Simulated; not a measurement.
All-electron atom: Xe+ in [Kr] 4d10 5s2 5p4.75 4f0.25 (fractional occupations, a model configuration). Method: non-relativistic Kohn-Sham, PBE, spin-polarised, spherical densities, point nucleus; open shells are filled with parallel spins first (spin-orbit coupling, left out, can overturn this in heavy ions); relativity is left out, which matters for an element this heavy; computed with a radial shooting solver on a logarithmic mesh with Libxc functionals.

Normalised radial functions P(r) = r R(r), r in bohr:

r         4d down    5p up   4f up
0.003537   0.0001   0.0031  0.0000
0.004949   0.0002   0.0058  0.0000
0.006925   0.0006   0.0108  0.0000
0.009614   0.0017   0.0193  0.0000
0.01345    0.0042   0.0339  0.0000
0.01882    0.0106   0.0572  0.0000
0.02634    0.0254   0.0907  0.0000
0.03686    0.0581   0.1309  0.0001
0.05117    0.1223   0.1629  0.0002
0.07161    0.2392   0.1584  0.0005
0.1002     0.4116   0.0793  0.0015
0.1402     0.5911  -0.0787  0.0040
0.1946     0.6428  -0.2262  0.0089
0.2724     0.3902  -0.2065  0.0178
0.3811    -0.2159   0.0595  0.0307
0.5334    -0.8947   0.3502  0.0453
0.7463    -1.1859   0.2892  0.0572
1.036     -0.9469  -0.1615  0.0639
1.45      -0.4834  -0.6429  0.0696
2.029     -0.1538  -0.7708  0.0808
2.839     -0.0271  -0.5277  0.1022
3.941     -0.0024  -0.2213  0.1411
5.515     -0.0001  -0.0510  0.2042
7.717     0.0000  -0.0053  0.2907
10.8      0.0000  -0.0002  0.3330
15.11     0.0000  0.0000  0.2115
20.98     0.0000  0.0000  0.0705
29.35      0.0000  0.0000  0.0082

4d down: eigenvalue -73.958 eV, 1 radial node at r = 0.343 bohr, <r> = 0.869 bohr, 90 % of the charge inside 1.32 bohr. 5p up: eigenvalue -19.004 eV, 3 radial nodes at r = 0.120, 0.359, 0.937 bohr, <r> = 2.18 bohr, 90 % of the charge inside 3.19 bohr. 4f up: eigenvalue -1.821 eV, 0 radial nodes, <r> = 10.7 bohr, 90 % of the charge inside 15.7 bohr.

The run behind this took 0.43 s of wall time on one thread (processor not recorded).
